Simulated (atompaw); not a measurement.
**gold (Au) PAW (atompaw): all-electron and pseudo phase curves**

Au, PAW, made with atompaw 4.2.0.5 (PBE, scalar-relativistic). Core [Kr] 4d10 4f14, reference 5s2 5p6 5d10 6s1 6p0. Waves: 5s (bound); 6s (bound); 5p (bound); 6p (bound, empty); 5d (bound); 5d channel at 3.4 Ry. Local part: troulliermartins scheme with l = 3 at 1 Ry, radius 1.50 bohr. Core correction: smooth core density matched at 1.65 bohr. Augmentation charge: sinc compensation charge, radius 1.55 bohr; PAW radius 1.65 bohr; waves and projectors: bloechl.

The phase is arctan(r·u′/u) with u = r·R(r), unwrapped; energies in Ry, scanned from -10 to 5 Ry. A pole is an energy at which the radial function vanishes at the test radius. The pseudo phase is shifted by a multiple of π to meet the all-electron one at the reference energy, and phase errors are pseudo minus all-electron; the curves can meet again beyond the range given. Levels narrower than the energy grid can be missing from the lists of poles.

```json
{"channel": "s", "radius (bohr)": "1.65", "reference energy (Ry)": "-0.42", "poles, all-electron": "-7.43", "poles, pseudo": "-7.43, 4.49", "unbroken range about the reference energy with phases within 0.05 rad": "below 1.6", "phase error 1 Ry above the reference energy (rad)": "-0.004"}
{"channel": "p", "radius (bohr)": "1.65", "reference energy (Ry)": "-0.06", "poles, all-electron": "-3.24", "poles, pseudo": "-3.24", "unbroken range about the reference energy with phases within 0.05 rad": "below 4.8", "phase error 1 Ry above the reference energy (rad)": "-0.000"}
{"channel": "d", "radius (bohr)": "1.65", "reference energy (Ry)": "-0.51", "poles, all-electron": "2.39", "poles, pseudo": "2.39", "unbroken range about the reference energy with phases within 0.05 rad": "the whole range", "phase error 1 Ry above the reference energy (rad)": "-0.000"}
```

Phases in the p channel:

```json
{"E (Ry)": "-10.00", "all-electron": "1.331", "pseudo": "1.330"}
{"E (Ry)": "-9.52", "all-electron": "1.319", "pseudo": "1.318"}
{"E (Ry)": "-9.04", "all-electron": "1.304", "pseudo": "1.304"}
{"E (Ry)": "-8.56", "all-electron": "1.287", "pseudo": "1.286"}
{"E (Ry)": "-8.08", "all-electron": "1.265", "pseudo": "1.264"}
{"E (Ry)": "-7.60", "all-electron": "1.236", "pseudo": "1.235"}
{"E (Ry)": "-7.12", "all-electron": "1.194", "pseudo": "1.194"}
{"E (Ry)": "-6.64", "all-electron": "1.132", "pseudo": "1.131"}
{"E (Ry)": "-6.16", "all-electron": "1.022", "pseudo": "1.021"}
{"E (Ry)": "-5.68", "all-electron": "0.782", "pseudo": "0.781"}
{"E (Ry)": "-5.20", "all-electron": "0.104", "pseudo": "0.103"}
{"E (Ry)": "-4.72", "all-electron": "-0.906", "pseudo": "-0.906"}
{"E (Ry)": "-4.24", "all-electron": "-1.316", "pseudo": "-1.316"}
{"E (Ry)": "-3.76", "all-electron": "-1.479", "pseudo": "-1.479"}
{"E (Ry)": "-3.28", "all-electron": "-1.565", "pseudo": "-1.565"}
{"E (Ry)": "-2.80", "all-electron": "-1.620", "pseudo": "-1.620"}
{"E (Ry)": "-2.32", "all-electron": "-1.660", "pseudo": "-1.660"}
{"E (Ry)": "-1.84", "all-electron": "-1.692", "pseudo": "-1.692"}
{"E (Ry)": "-1.36", "all-electron": "-1.720", "pseudo": "-1.720"}
{"E (Ry)": "-0.88", "all-electron": "-1.745", "pseudo": "-1.746"}
{"E (Ry)": "-0.40", "all-electron": "-1.770", "pseudo": "-1.770"}
{"E (Ry)": "0.08", "all-electron": "-1.796", "pseudo": "-1.796"}
{"E (Ry)": "0.56", "all-electron": "-1.822", "pseudo": "-1.822"}
{"E (Ry)": "1.04", "all-electron": "-1.852", "pseudo": "-1.852"}
{"E (Ry)": "1.52", "all-electron": "-1.885", "pseudo": "-1.885"}
{"E (Ry)": "2.00", "all-electron": "-1.924", "pseudo": "-1.925"}
{"E (Ry)": "2.48", "all-electron": "-1.972", "pseudo": "-1.974"}
{"E (Ry)": "2.96", "all-electron": "-2.032", "pseudo": "-2.036"}
{"E (Ry)": "3.44", "all-electron": "-2.110", "pseudo": "-2.118"}
{"E (Ry)": "3.92", "all-electron": "-2.217", "pseudo": "-2.232"}
{"E (Ry)": "4.40", "all-electron": "-2.369", "pseudo": "-2.398"}
{"E (Ry)": "4.88", "all-electron": "-2.589", "pseudo": "-2.648"}
```

The atompaw run behind this needed 17 s of wall time on one thread (processor not recorded).
